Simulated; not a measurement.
Reactions of `Cl[CH2][AlH][Cl]`.

Program: an electronic-structure code. Geometries: PBE0-D4/def2-TZVP. ΔE: electronic, gas phase. CCSD(T)/CBS adds triple-zeta CCSD(T) − MP2 to the extrapolated MP2 energy (def2 sets, frozen cores). This one scheme is used for every species. For Ge outer-core shells are correlated without core-valence functions, which leaves a few kJ/mol of doubt a bond. Scalar relativity is left out up to krypton. One conformer a species, not always the lowest. Close contacts that the SMILES don't draw, and that count in the energies: Al···Cl 2.46 Å in `Cl[CH2][AlH][Cl]`; Cl···B 2.32 Å in `CB([SiH3])CCl`; Cl···Al 2.60 Å in `O[B]([AlH2])CCl`; Cl···Al 2.55 Å in `C[O][AlH][CH2]Cl`.

```tsv
reaction	HF/CBS(def2) (eV)	CCSD/CBS(def2) (eV)	CCSD(T)/CBS(def2) (eV)
`Cl[CH2][AlH][Cl]` + `C#C[SiH2][AlH2]` → `C#C[SiH2][AlH][Cl]` + `[AlH2][CH2]Cl`	0.06	0.12	0.14
`Cl[CH2][AlH][Cl]` + `N=C=O` → `O=C=[N][AlH][Cl]` + `CCl`	-1.79	-1.51	-1.45
`Cl[CH2][AlH][Cl]` + `N[SiH2]C[SiH2]N` → `[AlH2][CH2]Cl` + `N[SiH2]C[SiH](N)Cl`	0.65	0.64	0.64
`Cl[CH2][AlH][Cl]` + SiH₄ → `[SiH3][AlH][Cl]` + `CCl`	-0.04	0.00	0.02
`Cl[CH2][AlH][Cl]` + `CC(C)N` → `CC(C)[NH][AlH][Cl]` + `CCl`	-1.07	-0.97	-0.95
`Cl[CH2][AlH][Cl]` + `CB[SiH3]` → `CB([SiH3])CCl` + `[AlH2][Cl]`	0.05	-0.04	-0.06
`Cl[CH2][AlH][Cl]` + H₂O → `O[CH2][AlH][Cl]` + HCl	0.52	0.62	0.65
`Cl[CH2][AlH][Cl]` + `O[BH][AlH2]` → `O[B]([AlH2])CCl` + `[AlH2][Cl]`	-0.18	-0.21	-0.22
`Cl[CH2][AlH][Cl]` + `CO[Si]Cl` → `C[O][AlH][CH2]Cl` + `Cl[Si]Cl`	0.67	0.63	0.62
`Cl[CH2][AlH][Cl]` + `[CH3][GeH3]` → `[CH3][GeH2][AlH][Cl]` + `CCl`	-0.24	-0.23	-0.20
```

Largest T1 diagnostic: 0.018, for `N=C=O`.

Wall-clock times of runs on species here (2 to 15 atoms): PBE0-D4/def2-TZVP relaxation (26 runs), 0.65 s to 2.5 min each on 2 to 4 threads, plus one NVIDIA H100 GPU for 3 of the runs; PBE0-D4/def2-TZVP vibrational analysis (19 runs), 0.8 s to 4.1 min each on 2 to 4 threads. They ran on various AMD EPYC, Arm Neoverse and Intel Xeon processors (where recorded). Some hosts and some GPUs were shared, so the times are rough. The program was a development build.
